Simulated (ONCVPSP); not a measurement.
**Scattering properties, ONCV potential for americium (Am)**

ONCVPSP 4.0.1 input, shortened (lines: element, Z, core and valence counts, functional; n l f; lmax; l rc ep ncon nbas qcut; lloc lpopt rc5 dvloc0; l nproj debl; icmod fcfact rcfact), PBEsol, fully relativistic:

```
  Am 95.00   13    5  -116133      upf
    1    0    2.00
    2    0    2.00
    2    1    6.00
    3    0    2.00
    3    1    6.00
    3    2   10.00
    4    0    2.00
    4    1    6.00
    4    2   10.00
    4    3   14.00
    5    0    2.00
    5    1    6.00
    5    2   10.00
    5    3    7.00
    6    0    2.00
    6    1    6.00
    6    2    0.50
    7    0    1.50
    3
    0    2.05    0.00    4    8    5.10
    1    2.00    0.00    4    7    3.40
    2    2.70    0.00    3    6    3.50
    3    1.70    0.00    3    8   11.60
    4    5    1.35   -1.00
    0    2    0.40
    1    2    1.60
    2    2    0.60
    3    2    1.40
    3    4.00    1.74
```

Open shells are filled in proportion to 2j + 1.

The phase is arctan(r·R′/R) of the radial function R(r), unwrapped; energies in Ha, scanned from -3 to 5 Ha. A pole is an energy at which the radial function vanishes at the test radius. The pseudo phase is shifted by a multiple of π to meet the all-electron one at the reference energy, and phase errors are pseudo minus all-electron; the curves can meet again beyond the range given. Levels narrower than the energy grid can be missing from the lists of poles. Where the grid stepped over a known ghost or core level, its pole and its step of π were put in at the level’s energy.

```json
{"channel": "s", "radius (bohr)": "2.08", "reference energy (Ha)": "-0.14", "poles, all-electron": "-1.42", "poles, pseudo": "-2.65, -1.42", "unbroken range about the reference energy with phases within 0.05 rad": "above -2.6", "phase error 1 Ha above the reference energy (rad)": "-0.000"}
{"channel": "p3/2", "radius (bohr)": "2.03", "reference energy (Ha)": "-0.74", "poles, all-electron": "0.51", "poles, pseudo": "0.51, 2.27", "unbroken range about the reference energy with phases within 0.05 rad": "below 2.2", "phase error 1 Ha above the reference energy (rad)": "-0.000"}
{"channel": "p1/2", "radius (bohr)": "2.03", "reference energy (Ha)": "-1.13", "poles, all-electron": "-0.36", "poles, pseudo": "-0.36, 3.59", "unbroken range about the reference energy with phases within 0.05 rad": "below 2.2", "phase error 1 Ha above the reference energy (rad)": "-0.000"}
{"channel": "d5/2", "radius (bohr)": "2.73", "reference energy (Ha)": "-0.04", "poles, all-electron": "0.76, 4.54", "poles, pseudo": "0.76, 3.27", "unbroken range about the reference energy with phases within 0.05 rad": "below 1.9", "phase error 1 Ha above the reference energy (rad)": "-0.000"}
{"channel": "d3/2", "radius (bohr)": "2.73", "reference energy (Ha)": "-0.05", "poles, all-electron": "0.66, 4.37", "poles, pseudo": "0.66, 3.73", "unbroken range about the reference energy with phases within 0.05 rad": "below 2.0", "phase error 1 Ha above the reference energy (rad)": "-0.000"}
{"channel": "f7/2", "radius (bohr)": "1.72", "reference energy (Ha)": "-0.06", "poles, all-electron": "0.61", "poles, pseudo": "0.61", "unbroken range about the reference energy with phases within 0.05 rad": "the whole range", "phase error 1 Ha above the reference energy (rad)": "+0.000"}
{"channel": "f5/2", "radius (bohr)": "1.72", "reference energy (Ha)": "-0.11", "poles, all-electron": "0.53", "poles, pseudo": "0.53", "unbroken range about the reference energy with phases within 0.05 rad": "the whole range", "phase error 1 Ha above the reference energy (rad)": "+0.000"}
```

Note: ghosts flagged at negative energy: s at -72.0 eV; GHOST(+) flagged for p3/2 at 62.1 eV, d5/2 at 96.7 eV, p1/2 at 102.2 eV. A true bound ghost makes a file unfit for plane-wave use.

Phases in the p3/2 channel:

```csv
E (Ha),all-electron,pseudo
-2.98,1.211,1.211
-2.54,1.127,1.127
-2.10,0.966,0.965
-1.66,0.565,0.563
-1.22,-0.422,-0.422
-0.78,-1.119,-1.119
-0.34,-1.373,-1.373
0.10,-1.497,-1.497
0.54,-1.575,-1.575
0.98,-1.637,-1.637
1.42,-1.697,-1.697
1.86,-1.764,-1.768
2.30,-1.859,-4.890
2.74,-2.023,-5.116
3.18,-2.405,-5.433
3.62,-3.340,-6.240
4.06,-4.071,-7.096
4.50,-4.342,-7.432
4.94,-4.467,-7.578
```

The phases are scanned on a grid, which can step over a narrow ghost, so a range of agreement may be shorter than given.

The ONCVPSP run behind this took 12 s of wall time on one thread (processor not recorded).
